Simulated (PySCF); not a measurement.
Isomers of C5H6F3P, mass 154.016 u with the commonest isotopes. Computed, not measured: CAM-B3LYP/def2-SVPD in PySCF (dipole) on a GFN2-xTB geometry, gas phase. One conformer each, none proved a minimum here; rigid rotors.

Problem. Order these by out-of-plane moment Σ m c² = (Ia + Ib − Ic)/2, smallest first.
A. `[CH3:1][CH2:2][C:3]1=[C:4]([C:5]([F:6])([F:7])[F:8])[PH:9]1` with C1–C2–C3–C4 -1°
B. `CC(C)=C=PC(F)(F)F`
C. `P(C(F)(F)F)(C)C#CC`

Solution. A (49.03 u·Å²), C (69.42 u·Å²), B (99.25 u·Å²).

Problem. Order these by rotational constant B, largest first.
A. `[CH3:1][CH2:2][C:3]1=[C:4]([C:5]([F:6])([F:7])[F:8])[PH:9]1` with C1–C2–C3–C4 -1°
B. `CC(C)=C=PC(F)(F)F`
C. `C(#CP(C)C(F)(F)F)C`

Solution. A (1131 MHz), C (901.6 MHz), B (744.5 MHz).

Problem. Order these by rotational constant A, smallest first.
A. `[CH3:1][CH2:2][C:3]1=[C:4]([C:5]([F:6])([F:7])[F:8])[PH:9]1` with C1–C2–C3–C4 -1°
B. `CC#CP(C)C(F)(F)F`
C. `CC(C)=C=PC(F)(F)F`

Solution. A (1595 MHz), B (2076 MHz), C (2466 MHz).

| SMILES | point group | Ia (u·Å²) | Ib (u·Å²) | Ic (u·Å²) | κ | μa (D) | μb (D) | μc (D) |
| --- | --- | --- | --- | --- | --- | --- | --- | --- |
| CCC1=C(C(F)(F)F)P1 | – | 316.85 | 446.65 | 665.44 | -0.11 | 3.17 | 0.67 | 0.46 |
| CC(C)=C=PC(F)(F)F | – | 204.91 | 678.77 | 685.19 | -0.99 | 3.84 | 0.14 | 0.00 |
| CC#CP(C)C(F)(F)F | C1 | 243.39 | 560.53 | 665.08 | -0.78 | 2.69 | 1.52 | 0.73 |

Timing: 3 timed runs behind this (TDDFT CAM-B3LYP/def2-SVPD; inputs of 15 atoms) took 51 to 66 s of wall time each, on one thread of Arm Neoverse V2 (where recorded). Some hosts were shared with other jobs, which can slow a run.
